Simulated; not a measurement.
Cost and result up the ladder for Cu(IH)(SiH3) (C3H7CuN2Si) (14 atoms). Total charge 0; singlet. Geometry: r2SCAN-D4/def2-SVP.

Cartesian coordinates in Å:
```
C 0.016 0.351 0.405
C -0.302 2.228 1.678
C 0.457 1.363 2.411
Cu -0.039 -0.908 -1.029
N -0.549 1.588 0.477
N 0.630 0.245 1.616
Si -0.105 -2.412 -2.749
H -1.092 1.976 -0.286
H -0.675 3.222 1.910
H 0.877 1.454 3.409
H 1.153 -0.581 1.882
H -1.418 -2.496 -3.494
H 0.153 -3.853 -2.370
H 0.893 -2.178 -3.861
```

The program on 4 threads of Arm Neoverse N1 on a shared host. Times are rough, and most runs start from the orbitals of an earlier one. ωB97M-V/def2-TZVP serves as the yardstick here, not as an exact answer. Differences are given only for rows in sets of like size (and for xTB, whose basis is part of the method), since another set adds its own error. Binding counts from free atoms at the same level (C triplet, Cu doublet, N quartet, Si triplet, H doublet; other spins of the atoms weren't run), without zero-point energy or a counterpoise term.

Correlated methods freeze 19 core orbitals. The rows differ in basis, and correlated rows in double-zeta sets carry the largest basis error. No other spin state of charge 0 was run.

Correlated methods converge slowly with the basis, most of all in double-zeta sets.

| level | functions | wall time |
| --- | --- | --- |
| PBE-D4/def2-SVP | 154 | 3.5 s |
| PBE0-D4/def2-SVP | 154 | 4.5 s |
| BLYP-D4/def2-TZVP | 279 | 7 s |
| PBE-D4/def2-TZVP (with forces) | 279 | 8 s |
| PBE0-D4/def2-TZVP | 279 | 12 s |
| MP2/def2-TZVP | 279 | 12 s |
| r2SCAN-D4/def2-TZVP | 279 | 14 s |
| ωB97M-V/def2-TZVP | 279 | 31 s |
| CCSD(T)/def2-SVP | 154 | 70 s |

Problem. Estimate what each level gives for the binding energy per atom (eV).

Solution. 
```tsv
level	binding energy per atom (eV)	difference from ωB97M-V/def2-TZVP (eV)	remarks
PBE-D4/def2-SVP	4.13	–	–
PBE0-D4/def2-SVP	4.00	–	–
BLYP-D4/def2-TZVP	3.93	0.02	–
PBE-D4/def2-TZVP (with forces)	4.05	0.13	–
PBE0-D4/def2-TZVP	3.93	0.01	–
MP2/def2-TZVP	3.82	-0.09	test for broken spin undecided
r2SCAN-D4/def2-TZVP	3.92	0.01	–
ωB97M-V/def2-TZVP	3.91	0.00	–
CCSD(T)/def2-SVP	3.69	–	test for broken spin undecided
```
